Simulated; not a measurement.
Reactions of C2H9BSi (`BC(C)[SiH3]`).

Computed with an electronic-structure code on PBE0-D4/def2-TZVP structures; ΔE is electronic, products minus reactants. CBS: MP2 limit from def2 TZ/QZ plus the TZ coupled-cluster correction, frozen cores. This one scheme is used for every species. Triplets are unrestricted, without spin–orbit coupling. For Se outer-core shells are correlated without core-valence functions, which leaves a few kJ/mol of doubt a bond. Scalar relativity is left out up to krypton. Each species was taken in one conformer, which may not be the lowest. Close contacts that the SMILES don't draw, and that count in the energies: Cl···B 2.13 Å in `BC(C)Cl`.

| reaction | CCSD/CBS(def2) (kJ/mol) | CCSD(T)/CBS(def2) (kJ/mol) |
| --- | --- | --- |
| `BC(C)[SiH3]` + `CSC=N` → `BN=CSC` + `CC[SiH3]` | -97 | -98 |
| `BC(C)[SiH3]` → `BC[SiH3]` + `[CH2]` (triplet) | 411 | 423 |
| `BC(C)[SiH3]` + `CCNC` → `BN(C)CC` + `CC[SiH3]` | -137 | -139 |
| `BC(C)[SiH3]` + HCl → `BC(C)Cl` + SiH₄ | 54 | 51 |
| `BC(C)[SiH3]` + H–F → `CC(F)[SiH3]` + BH₃ | 117 | 121 |
| `BC(C)[SiH3]` → `CB(C)[SiH3]` | -32 | -31 |
| `BC(C)[SiH3]` + H₂Se → `CC([SiH3])[SeH]` + BH₃ | 62 | 62 |
| `BC(C)[SiH3]` + `B1CCN1` → `BC1BNC1` + `CC[SiH3]` | -14 | -14 |
| `BC(C)[SiH3]` + `O[SiH](F)[SiH3]` → `B[Si](O)(F)[SiH3]` + `CC[SiH3]` | 46 | 48 |
| `BC(C)[SiH3]` + `OC1CC1` → `BC1(O)CC1` + `CC[SiH3]` | -5 | -11 |

Largest T1 diagnostic: 0.015, for `BN=CSC`.

Wall times of runs on species here (2 to 15 atoms): PBE0-D4/def2-TZVP relaxation (23 runs), 0.65 s to 7.6 min each; PBE0-D4/def2-TZVP vibrational analysis (20 runs), 1.2 s to 17 min each. They ran on 2 to 4 threads of various AMD EPYC, Arm Neoverse and Intel Xeon processors (where recorded). Some hosts were shared, so the times are rough. The program was a development build.
